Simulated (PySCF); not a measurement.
## Mt⁸⁷⁺: ionisation energy

Mt⁸⁷⁺ [Ar] 3d4 (5D) → Mt⁸⁸⁺ [Ar] 3d3 (4F), as a difference of total energies. Computed with PySCF 2.14 in an even-tempered Gaussian basis (16 s from 35 bohr⁻², ratio 2.5; 13 p from 45 bohr⁻², ratio 2.5; 7 d from 45 bohr⁻², ratio 2.5; 4 f from 160 bohr⁻², ratio 2.7; 3 g from 240 bohr⁻², ratio 2.7), with the spin-free X2C one-electron Hamiltonian (Gaussian nucleus). Correlated levels: outer shells: [Ne] frozen; virtual orbitals above 40 to 60 times the deepest correlated orbital energy dropped. The calculations carry no spin-orbit coupling.

```csv
method,ionisation energy (eV)
UHF,12968.0
PBE,12962.7
PBE0,12964.5
r2SCAN,12963.0
PW91,12963.5
revPBE,12962.6
SCS-MP2 (outer shells),12968.0
```

Problem. Estimate what LDA gives.

Solution. 12963.7 eV, closest to PW91 among the rows shown.

Problem. Estimate what MP2 (outer shells) gives.

Solution. 12968.5 eV, closest to SCS-MP2 (outer shells) among the rows shown.

Spin-orbit coupling is strong in these open shells (close to jj coupling). The scalar numbers leave it out and a first-order estimate fails, so it can dominate the gap to the real levels.

Breit and QED terms and the two-electron picture change are absent.

For comparison: 13200 ± 250 eV (theoretical estimate listed by NIST; NIST Atomic Spectra Database, ionization energies).
